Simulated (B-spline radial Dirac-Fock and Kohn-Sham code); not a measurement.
# Ra²⁺ 5s: cross section and angular parameters

System: radium as Ra²⁺, [Xe] 4f14 5d10 6s2 6p6; threshold 266.5 eV (orbital energy of the model). Level of theory: Dirac-Hartree-Slater photoionisation with a Latter tail; cross sections with all multipoles, angular parameters from the dipole term and its interference with E2; a B-spline atomic structure program.

Input file task.json (cfg lists n, l and occupation; rrms is the nuclear radius in fm):

```json
{"items": [{
  "Z": 88,
  "q": 2,
  "cfg": [[1, 0, 2], [2, 0, 2], [2, 1, 6], [3, 0, 2], [3, 1, 6], [3, 2, 10], [4, 0, 2], [4, 1, 6], [4, 2, 10], [4, 3, 14], [5, 0, 2], [5, 1, 6], [5, 2, 10], [6, 0, 2], [6, 1, 6]],
  "A": 226,
  "rrms": 5.7211,
  "do": "xps",
  "hv": [53.7, 60, 104.0, 108.0, 121.0, 200, 277.0, 367.0, 400.0, 403.0, 457.0, 552.0, 732.0, 800, 831.0, 877.0, 888.0, 967.0, 1000, 1253.6, 2000, 3420.0, 3440.0, 3520.0, 5310.0, 6000, 6960.0, 7290.0, 13300.0, 15000]
}]}
```

Run with: `python xray2_run.py task.json out`

For linearly polarised light dσ/dΩ = σ/(4π) [1 + β P₂(cos θ) + (δ + γ cos²θ) sin θ cos φ], with θ from the polarisation vector and φ the angle between the beam and the projection of the electron momentum on the plane normal to the polarisation.

| hν (eV) | σ (kb) | β | γ |
| --- | --- | --- | --- |
| 277 | 55.2 | 0.619 | -0.035 |
| 367 | 46.6 | 1.115 | 0.212 |
| 400 | 43.9 | 1.210 | 0.272 |
| 403 | 43.6 | 1.218 | 0.277 |
| 457 | 39.3 | 1.333 | 0.355 |
| 552 | 33.0 | 1.460 | 0.448 |
| 732 | 23.9 | 1.584 | 0.546 |
| 800 | 21.3 | 1.611 | 0.566 |
| 831 | 20.3 | 1.621 | 0.573 |
| 877 | 18.9 | 1.634 | 0.580 |
| 888 | 18.6 | 1.637 | 0.582 |
| 967 | 16.6 | 1.657 | 0.591 |
| 1000 | 15.8 | 1.664 | 0.594 |
| 1253.6 | ? | ? | ? |
| 2000 | 5.78 | 1.778 | 0.547 |
| 3420 | 2.46 | 1.827 | 0.358 |
| 3440 | 2.43 | 1.828 | 0.355 |
| 3520 | 2.34 | 1.829 | 0.344 |
| 5310 | 1.16 | 1.855 | 0.130 |
| 6000 | 0.936 | 1.861 | 0.064 |
| 6960 | 0.718 | 1.868 | -0.013 |
| 7290 | 0.660 | 1.870 | -0.035 |
| 13300 | 0.213 | 1.889 | -0.192 |
| 15000 | 0.168 | 1.891 | -0.178 |

Question: Give the values at Mg Kα (1253.6 eV).

Answer: σ = 11.7 kb, β = 1.712, γ = 0.604. For an s subshell δ is negligible.

Values without a named source are computed, but for edge energies of neutral atoms, which are taken from tables.
